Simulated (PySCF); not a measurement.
## Core binding energy against partial charge

Compound: Ti(C5H4Me)Me3, C₉H₁₆Ti (singlet state).
Bonds: Ti1–C2, Ti1–C4, Ti1–C5, Ti1–C6, Ti1–C7, Ti1–C15, Ti1–C19, Ti1–C23, C2–C3, C2–C4, C2–C7, C4–C5, C5–C6, C6–C7. Hydrogens: H8, H9, H10 on C3; H11 on C4; H12 on C5; H13 on C6; H14 on C7; H16, H17, H18 on C15; H20, H21, H22 on C19; H24, H25, H26 on C23.

Binding energies: delta-SCF UKS SCAN, pcX-2 on the ionised atom (unc-x2c-TZVPall on a metal), pcseg-1 elsewhere, spin-free X2C (PySCF 2.14.0). Charges: PBE0/pcSseg-1 (pcSseg-2 on Ti) ground-state density, for the ionised atom.

| atom | environment | C 1s (eV) | Mulliken (e) | IAO (e) | Hirshfeld (e) | ESP (e) |
| --- | --- | --- | --- | --- | --- | --- |
| C15 | carbon bonded to Ti and 3 H | 288.74 | -0.632 | -0.775 | -0.272 | -0.847 |
| C4 | carbon bonded to 2 C, Ti and H | 290.04 | -0.068 | -0.233 | -0.067 | -0.376 |
| C5 | carbon bonded to 2 C, Ti and H | 290.16 | -0.089 | -0.220 | -0.064 | -0.167 |
| C2 | carbon bonded to 3 C and Ti | 290.32 | -0.377 | -0.046 | -0.005 | +0.359 |
| C3 | carbon bonded to C and 3 H | 290.84 | -0.111 | -0.415 | -0.103 | -0.592 |

**Question.** How well does each charge scheme correlate with the binding energies over these sites?

**Answer.** Hirshfeld: r = 0.80, slope 6.1 eV per e; Mulliken: r = 0.78, slope 2.5 eV per e; IAO: r = 0.70, slope 2.0 eV per e; ESP: r = 0.47, slope 0.8 eV per e. On 5 points no scheme stands out.

**Question.** The point-charge model writes a binding energy as kq + V + constant, with V the potential of the other atoms' charges at the site. What does it give with the IAO charges?

**Answer.** V = Σ 14.40 eV Å × q/r over all other atoms: +9.79 eV at C15, +2.16 eV at C4, +1.91 eV at C5, -1.63 eV at C2, +5.52 eV at C3. Fitting binding energy − V to q gives k = 17.4 eV per e and leaves an rms residual of 0.30 eV, against 0.50 eV for the fit on q alone. The model has no term for differences in relaxation between sites.

Geometry: PBE0-D3(BJ)/def2-SVP; no solvent, vibrations or thermal averaging. Metal 2p energies of this one-determinant scheme are less reliable than its 1s energies.

Of two timed runs behind this (inputs of 26 atoms), the shorter took 2.8 min of wall time and the longer 5.7 min, on 2 threads of AMD EPYC 7571. For example: PBE0/pcSseg-1 Ti:pcSseg-2 NMR shielding, 2.8 min. The hosts were shared with other jobs, which can slow a run.
